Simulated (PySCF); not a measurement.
Two species compared at the same levels of theory.

First species: C₄H₄FNSe.
InChI=1S/C4H4FNSe/c5-4(3-6)1-2-7-4/h1-2H2/t4-/m0/s1

Second species: C4H4FNSe.
SMILES: `Cc1[se]ncc1F`

Levels: PBE0/def2-SVPD for dipole moment, HOMO energy, LUMO energy, HOMO–LUMO gap, static isotropic polarisability and electronic spatial extent ⟨r²⟩ about the centre of nuclear charge; TDDFT PBE0/def2-SVPD for lowest singlet excitation; PBE0-D3(BJ)/def2-SVP for rotational constant A and rotational constant C. Geometries: PBE0-D3(BJ)/def2-SVP. All species are isolated and taken at one optimised geometry, non-relativistic unless stated. Electronic properties by PySCF.

Values for the first species:

* Dipole moment: 4.16 D
* HOMO energy: -7.17 eV
* LUMO energy: -1.72 eV
* HOMO–LUMO gap: 5.45 eV
* Lowest singlet excitation: 3.82 eV
* Static isotropic polarisability: 76.5 au
* Electronic spatial extent ⟨r²⟩ about the centre of nuclear charge: 949 bohr²
* Rotational constant A: 2.667 GHz
* Rotational constant C: 1.365 GHz

(1) Estimate the same properties for the second species, and the change in each.

## Answers

(1) 
| property | first | second | second less first |
| --- | --- | --- | --- |
| dipole moment | 4.16 D | 2.23 D | -1.93 D |
| HOMO energy | -7.17 eV | -7.12 eV | +0.05 eV |
| LUMO energy | -1.72 eV | -1.31 eV | +0.41 eV |
| HOMO–LUMO gap | 5.45 eV | 5.81 eV | +0.36 eV |
| lowest singlet excitation | 3.82 eV | 4.83 eV | +1.01 eV |
| static isotropic polarisability | 76.5 au | 77.2 au | +0.7 au |
| electronic spatial extent ⟨r²⟩ about the centre of nuclear charge | 949 bohr² | 971 bohr² | +22 bohr² |
| rotational constant A | 2.667 GHz | 3.116 GHz | +0.449 GHz |
| rotational constant C | 1.365 GHz | 1.080 GHz | -0.285 GHz |

On the first: No computed singlet falls in the visible range (750 to 380 nm, 1.65 to 3.26 eV); S1 lies 0.56 eV above its blue end. S1 lies 1.63 eV below the HOMO–LUMO gap; its leading configuration is HOMO→LUMO, weight 0.98. The calculation is non-relativistic and has no spin–orbit coupling, an omission that weighs most on selenium.

On the second: S1 lies 0.98 eV below the HOMO–LUMO gap; its leading configuration is HOMO→LUMO+1, weight 0.91. The principal polarisabilities are 52.2, 86.3 and 93.0 au; their mean is the isotropic value. The calculation is non-relativistic and has no spin–orbit coupling, an omission that weighs most on selenium.

One conformer stands for the species.

Wall-clock times with 11 atoms in the input: TDDFT PBE0/def2-SVPD (2 runs), 35 to 47 s each; PBE0-D3(BJ)/def2-SVP geometry optimisation (2 runs), 64 s to 2 min each. They ran on one thread (processor not recorded). This isn't a like-for-like benchmark.
